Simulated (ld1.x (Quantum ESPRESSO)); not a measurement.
# francium (Fr): TM pseudisation with Wu–Cohen, fully relativistic reference atom.

```json
{
 "Element": "francium (Fr)",
 "Generator": "ld1.x (Quantum ESPRESSO) 7.5",
 "Type": "norm-conserving Troullier–Martins (Kleinman–Bylander form)",
 "Functional": "Wu–Cohen",
 "Relativity": "fully relativistic",
 "Frozen core": "[Rn]",
 "Valence charge": "1",
 "Reference configuration": "7s1 7p0",
 "Partial waves": "7p (bound, empty): rc 3.50 bohr; 6d channel at 0.35 Ry: rc 3.55 bohr; 7s (bound): rc 3.85 bohr",
 "Local potential": "the s channel",
 "Core correction": "Bessel-smoothed model core inside 3.20 bohr"
}
```

Open shells are filled in proportion to 2j + 1 (rel_dist='average').

What the tests gave:

| Quantity | Value |
| --- | --- |
| Cutoffs needed | 6 Ry and 6 Ry (the cutoffs (Ry, on a coarse ladder) from which the occupation-weighted sum of valence levels, in a spherical-Bessel basis at the reference potential, stays within 10 and 1 mRy of its value at 400 Ry) The cutoffs count occupied waves only; the empty 7p level needs 35 Ry at the loose tolerance. |
| Ghost test | ghost states, extra bound levels that the all-electron valence spectrum of the same l lacks: p1/2 at -18.9 eV, p3/2 at -11.6 eV; a true bound ghost makes a file unfit for plane-wave use (spherical-Bessel basis up to 400 Ry, 20 bohr box) |
| Largest excitation error | -26 meV (all-electron minus pseudo) for 7s0 7p1, out of 2 test configurations |

Generation and tests took about 1.6 s on one core of a shared server CPU.
